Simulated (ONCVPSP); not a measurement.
# Building the ONCV potential for neptunium (Np) (LDA (Perdew-Wang 92), scalar-relativistic).

Input for ONCVPSP 4.0.1:

```
# ATOM AND REFERENCE CONFIGURATION
# atsym  z   nc   nv     iexc    psfile
  Np 93.00   13    5  -001012      upf
#
#   n    l    f
    1    0    2.00
    2    0    2.00
    2    1    6.00
    3    0    2.00
    3    1    6.00
    3    2   10.00
    4    0    2.00
    4    1    6.00
    4    2   10.00
    4    3   14.00
    5    0    2.00
    5    1    6.00
    5    2   10.00
    5    3    4.00
    6    0    2.00
    6    1    6.00
    6    2    2.00
    7    0    1.00
#
# PSEUDOPOTENTIAL AND OPTIMIZATION
# lmax
    3
#
#   l,   rc,      ep,       ncon, nbas, qcut
    0    2.35    0.00    3    6    5.80
    1    0.90    0.00    4    8    8.60
    2    3.50    0.00    5    9    4.30
    3    1.90    0.00    4    9    8.10
#
# LOCAL POTENTIAL
# lloc, lpopt,  rc(5),   dvloc0
    4    3    0.85    0.00
#
# VANDERBILT-KLEINMAN-BYLANDER PROJECTORs
# l, nproj, debl
    0    2    1.00
    1    2    2.60
    2    2    2.50
    3    1    0.50
#
# MODEL CORE CHARGE
# icmod, fcfact, rcfact
    3    4.50    1.15
#
# LOG DERIVATIVE ANALYSIS
# epsh1, epsh2, depsh
   -3.00    5.00    0.02
#
# OUTPUT GRID
# rlmax, drl
    6.00    0.01
#
# TEST CONFIGURATIONS
# ncnf
    4
# nvcnf
#   n    l    f
    5
    5    3    4.00
    6    0    2.00
    6    1    6.00
    6    2    1.00
    7    0    2.00
#
    5
    5    3    4.00
    6    0    2.00
    6    1    6.00
    6    2    1.00
    7    0    1.00
#
    5
    5    3    4.00
    6    0    2.00
    6    1    6.00
    6    2    1.00
    7    0    0.00
#
    6
    5    3    4.00
    6    0    2.00
    6    1    6.00
    6    2    1.00
    7    0    0.00
    7    1    1.00
#
```

Command:

```bash
oncvpsp.x < Np.dat > Np.out
```

Output (shortened: citation, most of the input echo, consistency checks and plot data are left out):

```
[... start of the log left out ...]
    Energy error per electron        Cutoff
         Ha          eV             Ha
         0.01000     0.27211        8.48
         0.00100     0.02721       11.17
         0.00010     0.00272       13.26
         0.00001     0.00027       15.05

Calculating optimized projector #   2

 for l=   0

    Fraction of norm inside rc  0.078798
    Optimizing pswf for qcut=   5.80 a_B^-1,  ecut=  16.81 Ha
    Residual kinetic energy error=  2.74D-07 Ha

    Energy error per electron        Cutoff
         Ha          eV             Ha
         0.01000     0.27211        6.51
         0.00100     0.02721       10.03
         0.00010     0.00272       12.51
         0.00001     0.00027       14.29

   Wellstate for l =  1  n =  7
     eigenvalue =   1.7418
     asymptotic potential =   2.2418
     half-point radius =  2.3113

Calculating optimized projector #   1

 for l=   1

    Fraction of norm inside rc  0.068201
    Optimizing pswf for qcut=   8.59 a_B^-1,  ecut=  36.94 Ha
    Residual kinetic energy error=  4.09D-02 Ha
 ERROR pspot:  first pseudo wave function has node,          program will stop
 ERROR pspot: try changing psp parameters for this l
```

The run stopped because the optimised pseudo-wave of the first projector has a node, so the radial equation cannot be inverted for a potential.

The run took about 0.63 s on one core of a shared server CPU.
